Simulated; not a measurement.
The multiplicity was assumed; other spin states weren't computed.

B3LYP has the VWN-RPA correlation part, as in Gaussian. 

**hexadecafluoro Cu phthalocyanine (charge 0, multiplicity 2)**

Method: B3LYP-D3(BJ)/def2-SVP // PBE-D3(BJ)/def2-SVP.

```
Item                                                                   Result
-------------------------------------  --------------------------------------
highest occupied spin orbital                                        -5.95 eV
dipole moment                                                          0.00 D
charge on the central atom (Mulliken)                                  0.59 e
total energy                                                    -4892.9434 Ha
cost                                   about 40 core-minutes (a rough figure)
```

Bonds (Å): Cu1–N2 1.979, Cu1–N16 1.979, Cu1–N30 1.979, Cu1–N44 1.979, N2–C4 1.379, N2–C5 1.379, N3–C4 1.326, N3–C19 1.326, C4–C6 1.463, C5–C7 1.463, C5–N45 1.326, C6–C7 1.421, C6–C8 1.401, C7–C9 1.401, C8–C10 1.408, C8–F12 1.330, C9–C11 1.408, C9–F13 1.330, C10–C11 1.414, C10–F14 1.333, C11–F15 1.333, N16–C18 1.379, N16–C19 1.379, N17–C18 1.326, N17–C33 1.326, C18–C20 1.463, C19–C21 1.463, C20–C21 1.421, C20–C22 1.401, C21–C23 1.401, C22–C24 1.408, C22–F26 1.330, C23–C25 1.408, C23–F27 1.330, C24–C25 1.414, C24–F28 1.333, C25–F29 1.333, N30–C32 1.379, N30–C33 1.379, N31–C32 1.326, N31–C47 1.326, C32–C34 1.463, C33–C35 1.463, C34–C35 1.421, C34–C36 1.401, C35–C37 1.401, C36–C38 1.408, C36–F40 1.330, C37–C39 1.408, C37–F41 1.330, C38–C39 1.414, C38–F42 1.333, C39–F43 1.333, N44–C46 1.379, N44–C47 1.379, N45–C46 1.326, C46–C48 1.463, C47–C49 1.463, C48–C49 1.421, C48–C50 1.401, C49–C51 1.401, C50–C52 1.408, C50–F54 1.330, C51–C53 1.408, C51–F55 1.330, C52–C53 1.414, C52–F56 1.333, C53–F57 1.333. Angles (°): N2–Cu1–N16 90.0, N2–Cu1–N30 180.0, N2–Cu1–N44 90.0, N16–Cu1–N30 90.0, N16–Cu1–N44 180.0, N30–Cu1–N44 90.0, Cu1–N2–C4 125.3, Cu1–N2–C5 125.3, C4–N2–C5 109.3, C4–N3–C19 123.4, N2–C4–N3 128.0, N2–C4–C6 108.9, N3–C4–C6 123.2, N2–C5–C7 108.9, N2–C5–N45 128.0, C7–C5–N45 123.2, C4–C6–C7 106.5, C4–C6–C8 132.6, C7–C6–C8 121.0, C5–C7–C6 106.5, C5–C7–C9 132.6, C6–C7–C9 121.0, C6–C8–C10 118.0, C6–C8–F12 122.9, C10–C8–F12 119.0, C7–C9–C11 118.0, C7–C9–F13 122.9, C11–C9–F13 119.0, C8–C10–C11 121.0, C8–C10–F14 120.1, C11–C10–F14 118.9, C9–C11–C10 121.0, C9–C11–F15 120.1, C10–C11–F15 118.9, Cu1–N16–C18 125.3, Cu1–N16–C19 125.3, C18–N16–C19 109.3, C18–N17–C33 123.4, N16–C18–N17 128.0, N16–C18–C20 108.9, N17–C18–C20 123.2, N3–C19–N16 128.0, N3–C19–C21 123.2, N16–C19–C21 108.9, C18–C20–C21 106.5, C18–C20–C22 132.6, C21–C20–C22 121.0, C19–C21–C20 106.5, C19–C21–C23 132.6, C20–C21–C23 121.0, C20–C22–C24 118.0, C20–C22–F26 122.9, C24–C22–F26 119.0, C21–C23–C25 118.0, C21–C23–F27 122.9, C25–C23–F27 119.0, C22–C24–C25 121.0, C22–C24–F28 120.1, C25–C24–F28 118.9, C23–C25–C24 121.0, C23–C25–F29 120.1, C24–C25–F29 118.9, Cu1–N30–C32 125.3, Cu1–N30–C33 125.3, C32–N30–C33 109.3, C32–N31–C47 123.4, N30–C32–N31 128.0, N30–C32–C34 108.9, N31–C32–C34 123.2, N17–C33–N30 128.0, N17–C33–C35 123.2, N30–C33–C35 108.9, C32–C34–C35 106.5, C32–C34–C36 132.6, C35–C34–C36 121.0, C33–C35–C34 106.5, C33–C35–C37 132.6, C34–C35–C37 121.0, C34–C36–C38 118.0, C34–C36–F40 122.9, C38–C36–F40 119.0, C35–C37–C39 118.0, C35–C37–F41 122.9, C39–C37–F41 119.0, C36–C38–C39 121.0, C36–C38–F42 120.1, C39–C38–F42 118.9, C37–C39–C38 121.0, C37–C39–F43 120.1, C38–C39–F43 118.9, Cu1–N44–C46 125.3, Cu1–N44–C47 125.3, C46–N44–C47 109.3, C5–N45–C46 123.4, N44–C46–N45 128.0, N44–C46–C48 108.9, N45–C46–C48 123.2, N31–C47–N44 128.0, N31–C47–C49 123.2, N44–C47–C49 108.9, C46–C48–C49 106.5, C46–C48–C50 132.6, C49–C48–C50 121.0, C47–C49–C48 106.5, C47–C49–C51 132.6, C48–C49–C51 121.0, C48–C50–C52 118.0, C48–C50–F54 122.9, C52–C50–F54 119.0, C49–C51–C53 118.0, C49–C51–F55 122.9, C53–C51–F55 119.0, C50–C52–C53 121.0, C50–C52–F56 120.1, C53–C52–F56 118.9, C51–C53–C52 121.0, C51–C53–F57 120.1, C52–C53–F57 118.9.
Charge 0, spin multiplicity 2.
